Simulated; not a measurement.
Reactions of `C[SiH2][SiH](F)[SiH3]`.

Isolated molecules relaxed with PBE0-D4/def2-TZVP; ΔE leaves out vibrations. CBS: MP2 limit from def2 TZ/QZ plus the TZ coupled-cluster correction, frozen cores. This one scheme is used for every species. DFT in def2-TZVPP. B3LYP here is the variant with VWN-RPA as its local correlation; programs differ in this. Elements past krypton have def2 core potentials. For Ge, In, Mg, Te outer-core shells are correlated without core-valence functions, which leaves a few kJ/mol of doubt a bond. Scalar relativity is left out up to krypton. One conformer a species, not always the lowest.

```json
{"reaction": "`C[SiH2][SiH](F)[SiH3]` + `N[SiH](O)F` → `O[SiH](F)N[SiH3]` + `C[SiH2][SiH2]F`", "B3LYP-D4 (kcal/mol)": "-11.9", "r2SCAN-D4 (kcal/mol)": "-10.7", "HF/CBS(def2) (kcal/mol)": "-17.3"}
{"reaction": "`C[SiH2][SiH](F)[SiH3]` + `[OH][Mg][N]([SiH3])[SiH3]` → `[SiH3][O][Mg][N]([SiH3])[SiH3]` + `C[SiH2][SiH2]F`", "B3LYP-D4 (kcal/mol)": "-28.2", "r2SCAN-D4 (kcal/mol)": "-27.2", "HF/CBS(def2) (kcal/mol)": "-37.1"}
{"reaction": "`C[SiH2][SiH](F)[SiH3]` + `[SiH3][TeH]` → `C[SiH2][Te][SiH3]` + `F[SiH2][SiH3]`", "B3LYP-D4 (kcal/mol)": "-15.7", "r2SCAN-D4 (kcal/mol)": "-15.7", "HF/CBS(def2) (kcal/mol)": "-17.7"}
{"reaction": "`C[SiH2][SiH](F)[SiH3]` + `C=C(S)Cl` → `C=C(Cl)S[SiH3]` + `C[SiH2][SiH2]F`", "B3LYP-D4 (kcal/mol)": "-12.5", "r2SCAN-D4 (kcal/mol)": "-12.1", "HF/CBS(def2) (kcal/mol)": "-14.5"}
{"reaction": "`C[SiH2][SiH](F)[SiH3]` + `[OH][GeH3]` → `C[SiH2][GeH2][OH]` + `F[SiH2][SiH3]`", "B3LYP-D4 (kcal/mol)": "-3.3", "r2SCAN-D4 (kcal/mol)": "-3.0", "HF/CBS(def2) (kcal/mol)": "-3.8"}
{"reaction": "`C[SiH2][SiH](F)[SiH3]` + `NC(O)O` → `NC(O)O[SiH3]` + `C[SiH2][SiH2]F`", "B3LYP-D4 (kcal/mol)": "-19.6", "r2SCAN-D4 (kcal/mol)": "-18.2", "HF/CBS(def2) (kcal/mol)": "-26.2"}
{"reaction": "`C[SiH2][SiH](F)[SiH3]` + `CSS` → `C[SiH2]SSC` + `F[SiH2][SiH3]`", "B3LYP-D4 (kcal/mol)": "-15.5", "r2SCAN-D4 (kcal/mol)": "-15.2", "HF/CBS(def2) (kcal/mol)": "-16.9"}
{"reaction": "`C[SiH2][SiH](F)[SiH3]` + `[SH][AlH][SH]` → `[CH3][Al]([SH])[SH]` + `F[SiH]([SiH3])[SiH3]`", "B3LYP-D4 (kcal/mol)": "-1.8", "r2SCAN-D4 (kcal/mol)": "-1.9", "HF/CBS(def2) (kcal/mol)": "-1.1"}
{"reaction": "`C[SiH2][SiH](F)[SiH3]` + `BO` → `BO[SiH2]C` + `F[SiH2][SiH3]`", "B3LYP-D4 (kcal/mol)": "-21.4", "r2SCAN-D4 (kcal/mol)": "-20.3", "HF/CBS(def2) (kcal/mol)": "-29.8"}
{"reaction": "`C[SiH2][SiH](F)[SiH3]` + `[OH][In]([F])[F]` → `[F][In]([F])[O][SiH3]` + `C[SiH2][SiH2]F`", "B3LYP-D4 (kcal/mol)": "-21.8", "r2SCAN-D4 (kcal/mol)": "-20.6", "HF/CBS(def2) (kcal/mol)": "-32.0"}
```

(1) Give the CCSD(T)/CBS values in the same order. (Best estimate.)

Largest T1 diagnostic: 0.018, for `[OH][In]([F])[F]`.

Answers

(1) The program gave: -12.7, -29.9, -17.7, -13.4, -3.7, -19.8, -16.6, -1.8, -22.0, -23.4 kcal/mol.

Wall times of runs on species here (5 to 15 atoms): PBE0-D4/def2-TZVPP single point (24 runs), 0.4 to 11 s each on 2 to 4 threads, plus one NVIDIA H100 GPU for 3 of the runs; r2SCAN-D4/def2-TZVPP single point (24 runs), 0.75 to 13 s each on 2 to 4 threads, plus one NVIDIA H100 GPU for 3 of the runs; PBE0-D4/def2-TZVP relaxation (24 runs), 2.2 s to 4 min each on 2 to 4 threads, plus one NVIDIA H100 GPU for 4 of the runs; PBE0-D4/def2-TZVP vibrational analysis (19 runs), 11 s to 5.6 min each on 2 to 4 threads, plus one NVIDIA H100 GPU for 2 of the runs. They ran on various AMD EPYC, Arm Neoverse and Intel Xeon processors (where recorded). Some hosts and some GPUs were shared, so the times are rough. The program was a development build.
